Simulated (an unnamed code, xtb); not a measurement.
Two structures of C3H9AlOSi

We compare I, a singlet given by its coordinates, with II, a singlet given by its coordinates. Both are isolated molecules in the gas phase, relaxed with PBE0-D3(BJ)/def2-SVP.

I (Å):

```xyz
15

C    -1.7802    1.2120    0.1947
C    -0.7404    1.9682   -0.1738
C     0.9814   -1.2656    0.8720
Al   -0.8393   -1.4900    0.2306
O    -1.8693   -0.1190    0.0889
Si    2.3078   -1.2141   -0.4539
H    -2.6845    1.6730    0.6154
H     0.1621    1.5389   -0.6187
H    -0.7885    3.0510   -0.0507
H    -1.5238   -2.8557   -0.1628
H     1.2248   -2.0990    1.5556
H     1.0344   -0.3246    1.4484
H     2.0484   -0.0892   -1.4081
H     3.6784   -1.0278    0.1159
H     2.3034   -2.4844   -1.2464
```

Close contacts (Å): C1–C2 1.34, C1–O5 1.34, C3–Al4 1.94, C3–Si6 1.88, Al4–O5 1.72, C1–H7 1.10, C2–H8 1.09, C2–H9 1.09, C3–H11 1.10, C3–H12 1.10, Al4–H10 1.58, Si6–H13 1.50, Si6–H14 1.50, Si6–H15 1.50.

II (Å):

```yaml
atoms:
  - { symbol: C, position_ang: [2.6018, -1.4689, 1.2489] }
  - { symbol: C, position_ang: [-1.2138, -0.2797, 1.9004] }
  - { symbol: C, position_ang: [-1.2007, -1.5964, 1.5746] }
  - { symbol: Al, position_ang: [1.1160, -1.6217, -0.0038] }
  - { symbol: O, position_ang: [-0.4106, -2.1774, 0.6998] }
  - { symbol: Si, position_ang: [-0.1369, 0.9665, 1.0887] }
  - { symbol: H, position_ang: [3.3698, -0.7582, 0.9024] }
  - { symbol: H, position_ang: [2.2634, -1.1452, 2.2467] }
  - { symbol: H, position_ang: [3.0992, -2.4456, 1.3759] }
  - { symbol: H, position_ang: [1.2093, -1.8128, -1.5717] }
  - { symbol: H, position_ang: [-1.9498, 0.0389, 2.6442] }
  - { symbol: H, position_ang: [0.5713, 0.2698, -0.0836] }
  - { symbol: H, position_ang: [0.9848, 1.5219, 1.9025] }
  - { symbol: H, position_ang: [-0.8623, 2.0970, 0.4366] }
  - { symbol: H, position_ang: [-1.9142, -2.2858, 2.0515] }
```

Close contacts (Å): C1–Al4 1.95, C2–C3 1.36, C2–Si6 1.84, C3–O5 1.31, Al4–O5 1.77, C1–H7 1.10, C1–H8 1.10, C1–H9 1.10, C2–H11 1.09, C3–H15 1.10, Al4–H10 1.58, Al4–H12 1.97, Si6–H12 1.54, Si6–H13 1.49, Si6–H14 1.49.

Q: Estimate E(II) − E(I) at the level CCSD(T)/def2-SVP + ΔMP2/def2-TZVPP.

A: Calculated at CCSD(T)/def2-SVP + ΔMP2/def2-TZVPP: E(II) − E(I) = −3.3 kcal/mol, so structure II lies lower.

The same difference at several levels:

```json
{"level": "PBE0-D3(BJ)/def2-SVP", "geometry": "PBE0-D3(BJ)/def2-SVP", "E(II) − E(I) (kcal/mol)": "−5.7", "departure from the last row (kcal/mol)": "−2.4", "job, with rough time for the two": "optimisation, 3.3 min"}
{"level": "HF/def2-SVP", "geometry": "PBE0-D3(BJ)/def2-SVP", "E(II) − E(I) (kcal/mol)": "−0.5", "departure from the last row (kcal/mol)": "+2.8", "job, with rough time for the two": "part of the CCSD(T) run"}
{"level": "MP2/def2-SVP", "geometry": "PBE0-D3(BJ)/def2-SVP", "E(II) − E(I) (kcal/mol)": "−3.0", "departure from the last row (kcal/mol)": "+0.3", "job, with rough time for the two": "part of the CCSD(T) run"}
{"level": "CCSD(T)/def2-SVP", "geometry": "PBE0-D3(BJ)/def2-SVP", "E(II) − E(I) (kcal/mol)": "−2.8", "departure from the last row (kcal/mol)": "+0.5", "job, with rough time for the two": "single point"}
{"level": "CCSD(T)/def2-SVP + ΔMP2/def2-TZVPP", "geometry": "PBE0-D3(BJ)/def2-SVP", "E(II) − E(I) (kcal/mol)": "−3.3", "departure from the last row (kcal/mol)": "", "job, with rough time for the two": "single point, 40 s"}
```

HF/def2-SVP finds them nearly level. The largest departure from CCSD(T)/def2-SVP + ΔMP2/def2-TZVPP is that of HF/def2-SVP, 2.8 kcal/mol. A small imaginary or near-zero mode remains, so no thermal terms are given. Levels run at GFN2-xTB geometries aren't shown. The last row adds to CCSD(T) the change of the MP2 difference between the two basis sets, here −0.5 kcal/mol.

The correlated steps freeze 14 core orbitals. Programs: unnamed code, xtb 6.7.1; the last row on 2 threads of Intel(R) Xeon(R) 6975P-C (Granite Rapids) on a shared host.

Wall times with 15 atoms in the input: unnamed code (10 runs), 0.2 s to 1.8 min each. They ran on 2 threads of Intel Xeon 6975P-C (Granite Rapids). The machines were shared with other jobs. The unnamed code was a development build.
